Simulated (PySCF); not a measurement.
A mixed set of molecules.

All values: PBE0/def2-SVPD (PySCF) at GFN2-xTB geometries, gas phase, one conformer each. Core orbitals are frozen in the response; Δα² is half the sum of the squared differences of the principal polarisabilities. Dipoles and anisotropies that the point group forbids are given as zero.

(1) Rank by mean static polarisability, highest first.
A. `FC1=C[SiH2]C=CC=C1`
B. `ClC[C@@H]1CC[C@H]2O[C@@H]12`
C. `CC1(C)C[C@@H]1C(=O)Cl`
D. `CC(Cl)Cl`
E. `C=CC1=CC=C(F)[SiH2]1`

(2) Rank by polarisability anisotropy Δα, highest first.
A. `[Cl:1][CH2:2][C@@H:3]1[CH2:4][CH2:5][C@H:6]2[O:7][C@@H:8]12` with Cl1–C2–C3–C4 -68°, C2–C3–C4–C5 -89°, C3–C4–C5–C6 -29°, C4–C5–C6–O7 -45°, C5–C6–O7–C8 98°
B. `[CH2:1]=[CH:2][C:3]1=[CH:4][CH:5]=[C:6]([F:7])[SiH2:8]1` with C1–C2–C3–C4 180°
C. `[Cl:1][CH2:2][CH2:3][Cl:4]` with Cl1–C2–C3–Cl4 180° (1,2-dichloroethane)
D. `FC1=C[SiH2]C=CC=C1`
E. 1,1-dichloroethane (`CC(Cl)Cl`)
F. `[CH3:1][CH:2]([CH3:3])/[CH:4]=[CH:5]\[C:6](=[O:7])[Cl:8]` with C1–C2–C4–C5 134°, C4–C5–C6–O7 9°

(3) Rank by HOMO–LUMO gap, lowest first.
A. `C1C=C(F)[SiH2]C=1C=C`
B. `ClC[C@@H]1CC[C@H]2O[C@@H]12`
C. `CC(Cl)Cl`
D. `CC(C)/C=C\C(=O)Cl`
E. `ClCCCl`
F. `C1C=C[SiH2]C=C(C=1)F`

## Answers

(1) E (14.99 Å³), A (14.14 Å³), C (13.08 Å³), B (12.13 Å³), D (8.05 Å³).

(2) B (10.05 Å³), F (8.17 Å³), D (6.46 Å³), C (4.05 Å³), A (3.31 Å³), E (2.28 Å³).

(3) A (4.22 eV), F (4.99 eV), D (6.07 eV), B (8.25 eV), C (8.55 eV), E (8.74 eV).

All values together:

```tsv
SMILES	formula	μ (D)	HOMO (eV)	LUMO (eV)	α (Å³)	Δα (Å³)	electrons	α per electron (Å³)
ClC[C@@H]1CC[C@H]2O[C@@H]12	C6H9ClO	1.88	-7.89	0.36	12.13	3.31	70	0.173
CC1(C)C[C@@H]1C(=O)Cl	C6H9ClO	3.70	-8.33	-1.10	13.08	4.23	70	0.187
CC(Cl)Cl	C2H4Cl2	2.16	-8.70	-0.15	8.05	2.28	50	0.161
ClCCCl	C2H4Cl2	0.00	-8.78	-0.04	8.15	4.05	50	0.163
FC1=C[SiH2]C=CC=C1	C6H7FSi	1.79	-6.92	-1.93	14.14	6.46	66	0.214
CC(C)/C=C\C(=O)Cl	C6H9ClO	3.68	-8.27	-2.21	13.95	8.17	70	0.199
C=CC1=CC=C(F)[SiH2]1	C6H7FSi	1.38	-6.15	-1.93	14.99	10.05	66	0.227
```

Conformers: `[Cl:1][CH2:2][C@@H:3]1[CH2:4][CH2:5][C@H:6]2[O:7][C@@H:8]12` with Cl1–C2–C3–C4 -68°, C2–C3–C4–C5 -89°, C3–C4–C5–C6 -29°, C4–C5–C6–O7 -45°, C5–C6–O7–C8 98°; `[CH3:1][C:2]1([CH3:3])[CH2:4][C@@H:5]1[C:6](=[O:7])[Cl:8]` with C4–C5–C6–O7 -22°; `[Cl:1][CH2:2][CH2:3][Cl:4]` with Cl1–C2–C3–Cl4 180°; `[CH3:1][CH:2]([CH3:3])/[CH:4]=[CH:5]\[C:6](=[O:7])[Cl:8]` with C1–C2–C4–C5 134°, C4–C5–C6–O7 9°; `[CH2:1]=[CH:2][C:3]1=[CH:4][CH:5]=[C:6]([F:7])[SiH2:8]1` with C1–C2–C3–C4 180°.

Question: How closely does the mean polarisability follow the number of electrons in this set?

Answer: The correlation coefficient is 0.89; α per electron runs from 0.161 to 0.227 Å³.

Timing: 7 timed runs behind this (TDDFT PBE0/def2-SVPD; inputs of 8 to 17 atoms) took 6.3 s to 1.7 min of wall time each (median 43 s), on one thread of various AMD EPYC and Arm Neoverse processors (where recorded). Some hosts were shared with other jobs, which can slow a run.
